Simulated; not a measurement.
An input meant for [CuMe2]- (C₂H₆Cu⁻) (charge -1, singlet).

```yaml
crystal:
  periodic: [true, true, true]
  atoms:
    - {symbol: Cu, position_ang: [-0.000013, 0.000114, -0.000002]}
    - {symbol: C, position_ang: [-0.003536, -0.014356, 1.962933]}
    - {symbol: H, position_ang: [-0.436973, 0.905312, 2.389130]}
    - {symbol: H, position_ang: [1.011200, -0.104168, 2.384301]}
    - {symbol: H, position_ang: [-0.587114, -0.853525, 2.375887]}
    - {symbol: C, position_ang: [0.003545, 0.014378, -1.962955]}
    - {symbol: H, position_ang: [-1.014898, 0.018020, -2.384897]}
    - {symbol: H, position_ang: [0.513385, -0.865507, -2.388565]}
    - {symbol: H, position_ang: [0.514393, 0.899733, -2.375822]}
basis:
  gaussian: {orbitals: def2-SVPD}
total_charge: -1
hamiltonian: {xc: {name: r2SCAN50}, dispersion: d3bj}
scf: {omitted_lower_state_checks: [starts]}
```

```sh
$ dft run in.yaml --threads 4 --pin off --events-out ev --progress --plain --max-ram 3916MiB
```

Output, abridged:

```
Error: YAML parse error: error: line 2 column 3: crystal: missing field `lattice` (a structure is typed as `lattice` and `atoms`, a molecule's as `atoms` in Å alone, or read from a run's directory, `checkpoint`)
 --> <input>:2:3
1 | crystal:
2 |   periodic: [true, true, true]
3 |   atoms:
4 |     - {symbol: Cu, position_ang: [-0.000013, 0.000114, -0.000002]}
```

Task: Something in this input is off. What?

Result: The species is marked periodic without a cell. The program refused the input.

The run behind this (9 atoms in its input) lasted 0.05 s of wall time on 4 threads of Arm Neoverse V2. The host was shared with other jobs. The program was a development build.
